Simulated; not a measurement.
Values are calculated unless marked as measured or tabulated.
Neutral rhenium, configuration [Xe] 4f14 5d5 6s2. Level of theory: scalar-relativistic Kohn-Sham, r2SCAN, spin-polarised, spherical densities, finite nucleus; open shells are filled with parallel spins first (spin-orbit coupling, left out, can overturn this in heavy ions); meta-GGA in the generalised Kohn-Sham scheme; Fermi nuclear charge, rms radius 5.3698 fm (a radial shooting solver on a logarithmic mesh with Libxc functionals).

Unscreened Slater integrals over Kohn-Sham orbitals (cm^-1). They are taken over the spin-up orbitals.

integral    value
F0(5d,5d)  106560
F2(5d,5d)   53894
F4(5d,5d)   35110
F0(5d,6s)   78677
G2(5d,6s)   22076
F0(5d,4f)  140490
F2(5d,4f)   30588
F4(5d,4f)   14061
G1(5d,4f)   11179
G3(5d,4f)  9819.6
G5(5d,4f)  7671.3
F0(5d,5p)  126020
F2(5d,5p)   59380
G1(5d,5p)   69606
G3(5d,5p)   42674
F0(6s,6s)   67509
F0(6s,4f)   89385
G3(6s,4f)  2598.5
F0(6s,5p)   84543
G1(6s,5p)  6436.5
F0(4f,4f)  347230
F2(4f,4f)  168740
F4(4f,4f)  106660
F6(4f,4f)   76966
F0(4f,5p)  199290
F2(4f,5p)   62717
G2(4f,5p)   26840
G4(4f,5p)   21787
F0(5p,5p)  162270
F2(5p,5p)   87323

Derived for the open shells (J is the average intra-shell exchange parameter used in DFT+U). 5d: Racah B = F2/49 - 5 F4/441 = 701.8 cm^-1, C = 35 F4/441 = 2786 cm^-1, C/B = 3.97, F4/F2 = 0.651, J = (F2 + F4)/14 = 6357 cm^-1.

Run time: the run behind this needed 0.28 s of wall time on one thread (processor not recorded).
